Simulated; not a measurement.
Relaxation of C₂H₃ClIN (8 atoms, charge 0, multiplicity 1), to a largest force component of 0.015 eV/Å in at most 40 steps.

Computed with an electronic-structure code, RKS PBE-D4/def2-SVP.

```xyz
8
Properties=species:S:1:pos:R:3
N 0.759 0.976 0.304
C 0.175 -0.250 0.281
I 0.577 -1.357 1.960
C -0.504 -0.770 -0.688
Cl -1.024 0.049 -2.133
H 1.508 1.073 0.998
H 1.168 1.227 -0.644
H -0.948 -1.766 -0.670
```

**Question.** Where does it end, and by what steps?

**Answer.** It converged. After 7 steps the energy has fallen by 0.381 eV; H7 moved furthest, 0.48 Å.

```
step  energy less start (eV)  largest force component (eV/Å)  accepted
   0                  0.0000                           2.764       yes
   1                 -0.2953                           0.962       yes
   2                 -0.3449                           0.538       yes
   3                 -0.3659                           0.178       yes
   4                 -0.3357                           0.422        no
   5                 -0.3804                           0.066       yes
   6                 -0.3806                           0.027       yes
   7                 -0.3807                           0.004       yes
```

```xyz
8
Properties=species:S:1:pos:R:3
N 0.816 0.957 0.330
C 0.244 -0.294 0.297
I 0.489 -1.437 2.074
C -0.525 -0.818 -0.689
Cl -0.730 0.064 -2.188
H 1.736 1.025 0.771
H 0.747 1.452 -0.566
H -1.066 -1.767 -0.621
```

Whether the end is a true minimum wasn't checked by a vibrational analysis.

The run took 19 s on 2 threads of Arm Neoverse V2, with other jobs on the host, peak memory 0.15 GiB.
